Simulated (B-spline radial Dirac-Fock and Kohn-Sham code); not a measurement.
Form factor and incoherent scattering function of Sg⁷³⁺

System: seaborgium as Sg⁷³⁺, configuration [Ar] 3d10 4s2 4p3 (predicted ground configuration).

Input of the calculation (task.json; shells as n, l, electrons):

```json
{"items": [{
  "Z": 106,
  "q": 73,
  "cfg": [[1, 0, 2], [2, 0, 2], [2, 1, 6], [3, 0, 2], [3, 1, 6], [3, 2, 10], [4, 0, 2], [4, 1, 3]],
  "A": 269,
  "rrms": 5.9666,
  "do": ["scatter"],
  "s": [0.0, 0.07, 0.09, 0.11, 0.13, 0.17, 0.21, 0.26, 0.32, 0.4, 0.49, 0.61, 0.76, 0.94, 1.17, 1.45, 1.81, 2.24, 2.78, 3.46, 4.3, 5.34, 6.63],
  "pz": [0, 0.1, 0.14, 0.21, 0.3, 0.43, 0.61, 0.88, 1.3, 1.8, 2.6, 3.7, 5.4, 7.7, 11.0, 16.0, 23.0, 33.0, 47.0, 68.0, 98.0],
  "hv_scatter": [2000, 10000, 17479.3, 20000, 50000, 100000, 500000, 1000000]
}]}
```

Launch: `python xray_run.py task.json out`

Level of theory: Dirac-Fock orbitals of the configuration average with a finite nucleus; a B-spline atomic structure program. f₀ is the Fourier transform of the spherical electron density, S the Waller-Hartree incoherent function, and s = sin θ/λ.

```
s (Å⁻¹)      f₀       S
      0  33.000   0.000
   0.07  32.977   0.024
   0.09  32.963   0.039
   0.11  32.944   0.059
   0.13  32.922   0.082
   0.17  32.867   0.139
   0.21  32.798   0.212
   0.26  32.691   0.323
   0.32  32.533   0.485
    0.4  32.276   0.748
   0.49  31.926   1.101
   0.61  31.363   1.655
   0.76  30.524   2.453
   0.94  29.353   3.516
   1.17  27.670   4.955
   1.45  25.472   6.705
   1.81  22.635   8.821
   2.24  19.511  11.079
   2.78  16.202  13.527
   3.46  12.938  16.113
    4.3   9.931  18.773
   5.34   7.426  21.515
   6.63   5.748  24.187
```

f₀ starts at the number of electrons, 33, and has fallen to half at s ≈ 2.73 Å⁻¹. The sum of ⟨r²⟩ over the electrons is 0.6265 bohr².
